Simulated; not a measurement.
Results of a calculation; reference values are marked as such.
All-electron atom: the francium ion Fr0.75+ in [Ne] 3s1.25 3p6 3d10 4s2 4p6 4d10 4f14 5s2 5p6 5d10 6s2 6p6 7s1 (fractional occupations, a model configuration). Code: a radial shooting solver on a logarithmic mesh with Libxc functionals. Model: Dirac Kohn-Sham, LDA (Slater exchange, Perdew-Wang correlation), spin-unpolarised, spherical densities, finite nucleus; Fermi nuclear charge, rms radius 5.6951 fm.

X-ray form factor f0, the Fourier transform of the density (f0(0) = 86.25):

| sin(theta)/lambda (1/angstrom) | f0 (electrons) |
|---|---|
| 0.05 | 84.815 |
| 0.1 | 81.357 |
| 0.15 | 77.137 |
| 0.2 | 72.789 |
| 0.25 | 68.602 |
| 0.3 | 64.719 |
| 0.4 | 57.906 |
| 0.5 | 52.073 |
| 0.6 | 46.985 |
| 0.8 | 38.758 |
| 1 | 32.555 |
| 1.25 | 26.530 |
| 1.5 | 21.876 |
| 2 | 16.153 |

The calculation behind this needed 0.15 s (wall time) on one thread (processor not recorded).
